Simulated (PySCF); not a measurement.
C4H9Si: g tensor and hyperfine couplings

Species: C₄H₉Si (doublet state).
Atom-mapped SMILES: `[SiH3:1][C:2]1[CH2:3][CH2:4][CH2:5]1` (hydrogens: H6, H7, H8 on Si1; H9, H10 on C3; H11, H12 on C4; H13, H14 on C5)

Geometry (GFN2-xTB, Å), atoms numbered from 1 in this order:
```xyz
14
C4H9Si angstrom
Si     2.1017    0.6273   -0.0394
C      0.3356    0.1064   -0.0312
C     -0.3754   -1.1598   -0.3902
C     -1.7033   -0.5078    0.0313
C     -0.9326    0.7699    0.4030
H      2.8325   -0.2226   -0.9830
H      2.7324    0.4958    1.2857
H      2.1890    2.0376   -0.4350
H     -0.0814   -2.0335    0.1979
H     -0.3065   -1.4409   -1.4443
H     -2.4199   -0.3803   -0.7775
H     -2.2000   -0.9955    0.8677
H     -0.9692    1.0412    1.4615
H     -1.2036    1.6615   -0.1684
```

Computed with UKS B3LYP, pcH-1 on C H Si, non-relativistic, mean-field spin-orbit, GIAO in PySCF. Geometry: GFN2-xTB; no solvent, vibrations or thermal averaging. A GFN2-xTB geometry isn't a minimum of the functional, and hyperfine couplings can be far from their values at a DFT geometry. The SCF solution wasn't tested for stability.

```
g1, g2, g3                      : 2.00215, 2.00285, 2.00304
g_iso                           : 2.00268
Form of g                       : rhombic: the two nearest values differ by 21 % of g3 − g1
⟨S²⟩                            : 0.7541 (exact 0.7500)
HOMO–LUMO gap, α and β orbitals : 6.26, 6.07 eV
Total energy                    : -447.27327 Eh
```

Hyperfine couplings atom by atom, in G; T1 to T3 are the principal values of the dipolar part (MHz turned into gauss with g_iso; 10 G = 1 mT):

```
atom  isotope  a_iso  of which spin–orbit     T1     T2    T3  Mulliken spin population
 Si1     29Si   15.9                  0.0   -0.7   -0.3   0.9                     -0.03
  C2      13C   31.0                  0.0  -26.5  -26.2  52.7                      0.96
  C3      13C  -11.3                  0.0   -0.9    0.3   0.6                     -0.09
  C4      13C    1.4                  0.0   -0.5   -0.4   0.8                      0.01
  C5      13C  -11.3                  0.0   -0.9    0.3   0.6                     -0.09
  H6       1H    3.3                  0.0   -1.2   -1.0   2.1                      0.01
  H7       1H   28.5                  0.0   -1.2   -0.6   1.8                      0.04
  H8       1H   10.7                  0.0   -1.2   -0.9   2.0                      0.02
  H9       1H   39.9                  0.0   -1.6   -1.2   2.8                      0.05
 H10       1H   38.8                  0.0   -1.6   -1.3   2.9                      0.04
 H11       1H   -1.3                  0.0   -0.9   -0.8   1.7                      0.00
 H12       1H   -1.3                  0.0   -0.9   -0.8   1.6                      0.00
 H13       1H   39.3                  0.0   -1.6   -1.2   2.8                      0.05
 H14       1H   38.3                  0.0   -1.6   -1.3   2.9                      0.04
```

Largest spin populations (Mulliken): C2 (+0.96), C3 (-0.09) and C5 (-0.09). No atom but C2 exceeds +0.15. The angles at C2 add up to 359.9°, so it is planar.

Axes: g3 points within 6° of the Si1–C2 bond.

Under fast tumbling the dipolar parts average out, and these isotropic splittings remain: 4 × 1H (H9/H10/H13/H14, I = 1/2, 5 lines) with 3.91 mT, 3 × 1H (H6/H7/H8, I = 1/2, 4 lines) with 1.41 mT and 2 × 1H (H11/H12, I = 1/2, 3 lines) with 0.13 mT.

Nuclei that the bonding pattern makes equivalent are averaged, as if the motion that swaps them (rotation, inversion, ring flip) were fast. The three 1H nuclei of mean +39.6 MHz run from 9.3 to 79.8 MHz in the frozen geometry.

The 13C coupling of C2 (86.8 MHz) shows only in satellite lines or after enrichment, since that isotope makes up about 1.07 % of natural carbon.

The 29Si coupling of Si1 (44.6 MHz) shows only in satellite lines or after enrichment, since that isotope makes up about 4.7 % of natural silicon.

Examples of negative spin density at the nucleus (bohr⁻³): Si1 (-0.0503) and C3/C5 (-0.0282).

Time: 39 s of wall time (grids of density and orbitals included); peak memory 0.86 GiB. Hardware: one thread of an Arm Neoverse V1, no GPU, shared host with 32 logical CPUs at a one-minute load of 10.
